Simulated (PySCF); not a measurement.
AtSe⁺ at UHF-CCSD

Computed with UHF-CCSD; PySCF, scalar-relativistic core potentials, basis sets At cc-pVDZ-PP with ECP60, Se cc-pVDZ-PP with ECP10.

| Item | Value |
| --- | --- |
| state | ³Σ⁻ (triplet), unpaired electrons π ↑↑ |
| bond length | 2.503 Å |
| harmonic wavenumber | 258 cm⁻¹ |
| force constant | 2.27 mdyn/Å |
| rotational constant Be | 0.04650 cm⁻¹ |
| anharmonicity ωexe | 0.642 cm⁻¹ |
| vibration–rotation constant αe | 0.000138 cm⁻¹ |

Correlated steps freeze 8 core orbitals. Spin–orbit coupling is left out, which matters for elements this heavy, above all for dissociation energies. The state was picked by a PBE0 search and need not be the measured ground state.
